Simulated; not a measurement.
Species: Ni2+. Configuration: [Ar] 3d8.

Method: non-relativistic Kohn-Sham, OLYP, spin-polarised, spherical densities, point nucleus; open shells are filled with parallel spins first; computed with a radial shooting solver on a logarithmic mesh with Libxc functionals.

Energy parts (eV):
| part | energy |
|---|---|
| total | -41027.405 |
| kinetic | 40999.676 |
| electron-nucleus | -97428.475 |
| Hartree | 17117.281 |
| exchange-correlation | -1715.887 |

Orbitals (lengths in bohr, moments of r in powers of bohr; <r^-3> diverges for s and p1/2; r(max) is where P^2 peaks; r(90%) holds 90 % of the orbital's charge):
1s down: occ. 1; eigenvalue (eV) -8140.646; r(90%) 0.0977; <r> 0.05484; r(max) 0.03615
1s up: occ. 1; eigenvalue (eV) -8140.644; r(90%) 0.0977; <r> 0.05484; r(max) 0.03615
2s up: occ. 1; eigenvalue (eV) -983.5702; r(90%) 0.384; <r> 0.2483; r(max) 0.2076
2s down: occ. 1; eigenvalue (eV) -982.2939; r(90%) 0.384; <r> 0.2480; r(max) 0.2075
2p up: occ. 3; eigenvalue (eV) -861.2354; r(90%) 0.354; <r> 0.2166; <r^-3> 597.5; r(max) 0.1661
2p down: occ. 3; eigenvalue (eV) -860.3162; r(90%) 0.353; <r> 0.2164; <r^-3> 598.6; r(max) 0.1661
3s up: occ. 1; eigenvalue (eV) -128.9127; r(90%) 1.12; <r> 0.7493; r(max) 0.6476
3s down: occ. 1; eigenvalue (eV) -126.4816; r(90%) 1.12; <r> 0.7508; r(max) 0.6483
3p up: occ. 3; eigenvalue (eV) -91.5392; r(90%) 1.20; <r> 0.7808; <r^-3> 75.64; r(max) 0.6504
3p down: occ. 3; eigenvalue (eV) -89.1096; r(90%) 1.21; <r> 0.7836; <r^-3> 74.82; r(max) 0.6516
3d up: occ. 5; eigenvalue (eV) -29.6355; r(90%) 1.63; <r> 0.9477; <r^-3> 7.341; r(max) 0.6262
3d down: occ. 3; eigenvalue (eV) -27.3286; r(90%) 1.69; <r> 0.9745; <r^-3> 7.108; r(max) 0.6318

The highest occupied level is 3d down at -27.329 eV. Virial ratio -V/T = 2.00068. The electron density at the nucleus is 1.493e+04 e/bohr^3. The density falls to 0.001 e/bohr^3 at r = 2.96 bohr. The spin density at the nucleus is -0.624 e/bohr^3 (1s -0.025, 2s -1.353, 3s 0.754), a Fermi contact field of -32.7 T.

Timing: the run behind this needed 0.12 s (wall time) on one thread (processor not recorded).
